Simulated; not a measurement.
Coupled-cluster diagnostics for [closo-1-(NH2)B7H6]2- (B₇NH₈²⁻).

Geometry of the singlet (PBE-D4/def2-SVPD):

Cartesian coordinates in Å:
```
B -1.516 -0.084 0.279
B -0.844 0.692 -1.037
B 0.116 -0.689 -0.318
B 1.094 0.389 0.821
B 0.766 0.990 -0.698
B -0.445 1.354 0.625
B -0.310 -0.295 1.415
H -2.686 -0.452 0.386
H -1.432 1.005 -2.074
N 0.498 -2.042 -0.941
H 1.094 -1.870 -1.760
H 1.096 -2.551 -0.279
H 2.186 0.415 1.395
H 1.571 1.545 -1.451
H -0.750 2.439 1.125
H -0.438 -0.845 2.511
```

Correlated methods freeze 8 core orbitals. A multiply charged anion in the gas phase is held together partly by the finite basis.

Question: Estimate the CCSD(T) correlation energy, the shares of MP2 and (T), T1 and the reference's ⟨S²⟩ for: charge -2, singlet, own geometry in def2-SVPD; and the rough time on 4 threads of Intel Xeon on a shared host.

Answer: 
```tsv
state	basis	correlation (eV)	MP2 share (%)	(T) share (%)	T1	⟨S²⟩ (pure)	wall time	remarks
charge -2, singlet, own geometry	def2-SVPD	-27.478	90.9	4.8	0.012	0.00 (0.00)	4.4 min	HOMO above zero
```
Customary marks for T1 are 0.02 (closed shells), 0.045 (open shells) and about 0.05 (3d metals). T1 stays under 0.02 throughout.
